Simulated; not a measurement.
```yaml
crystal:
  periodic: [false, false, false]
  atoms:
    - {symbol: C, position_ang: [0.033815, -1.196860, 0.978549]}
    - {symbol: Se, position_ang: [1.623484, -0.604816, -0.305259]}
    - {symbol: Zr, position_ang: [0.092301, 1.092686, -0.919199]}
    - {symbol: F, position_ang: [-1.546603, 0.509224, -1.490304]}
    - {symbol: F, position_ang: [0.843583, 2.316167, -2.330076]}
    - {symbol: F, position_ang: [-0.278829, 2.251594, 0.649559]}
    - {symbol: H, position_ang: [-0.319344, -2.318850, 0.664942]}
    - {symbol: H, position_ang: [0.404150, -1.383687, 1.985992]}
    - {symbol: H, position_ang: [-0.829253, -0.584719, 0.960531]}
basis:
  gaussian: {orbitals: ANO-RCC-VTZP}
magnetization: {spin_polarized: true, initial_magnetization: 2}
hamiltonian: {xc: {name: PBE0-DH}}
outputs: {forces: true}
```

```sh
$ dft run in.yaml --threads 4 --pin off --events-out ev --progress --plain --max-ram 11315MiB
```

It prints (some lines left out):

```
Error: YAML parse error: error: line 17 column 1: unknown field `outputs`, expected one of crystal, accuracy, basis, kpoints, hamiltonian, magnetization, projection, total_charge, correlation, batch, efield, external_charges, scf, relax, neb, saddle, md, ramp, phonons, dielectric, real_time, elastic, magnetic_configurations, gw, evaluate, workflow, output, checkpoint, execution
15 | magnetization: {spin_polarized: true, initial_magnetization: 2}
16 | hamiltonian: {xc: {name: PBE0-DH}}
17 | outputs: {forces: true}
```

In this input the input holds a key that doesn't belong there. The input was rejected before any iteration.
